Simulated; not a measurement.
The same redistribution along the group F, Cl, Br.

Calculated with an electronic-structure code (gas phase, PBE0-D4/def2-TZVP geometries, no zero-point term in ΔE). CBS: MP2 limit from def2 TZ/QZ plus the TZ coupled-cluster correction, frozen cores. DFT in def2-TZVPP. B3LYP here is the variant with VWN-RPA as its local correlation; programs differ in this. For Br, Ga outer-core shells are correlated without core-valence functions, which leaves a few kJ/mol of doubt a bond. Scalar relativity is left out up to krypton. Each species was taken in one conformer, which may not be the lowest.

```tsv
reaction	ωB97M-V (kJ/mol)	r2SCAN-D4 (kJ/mol)	B2PLYP (kJ/mol)	B3LYP-D4 (kJ/mol)	CCSD(T)/CBS(def2) (kJ/mol)
`C[Si](N)(O)F` + `[BH2][GaH2]` → `B[Si](C)(N)O` + `[F][GaH2]`	86	85	81	80	88
`C[Si](N)(O)Cl` + `[BH2][GaH2]` → `B[Si](C)(N)O` + `[Cl][GaH2]`	9	9	3	4	8
`C[Si](N)(O)Br` + `[BH2][GaH2]` → `B[Si](C)(N)O` + `[GaH2][Br]`	-6	-6	-13	-11	-6
```

Largest T1 diagnostic: 0.014, for `[F][GaH2]`.

Wall-clock times of runs on species here: PBE0-D4/def2-TZVP vibrational analysis (7 runs), 6 s to 3 min each. They ran on 2 to 4 threads of various AMD EPYC, Arm Neoverse and Intel Xeon processors (where recorded). Some shared hosts; development build.
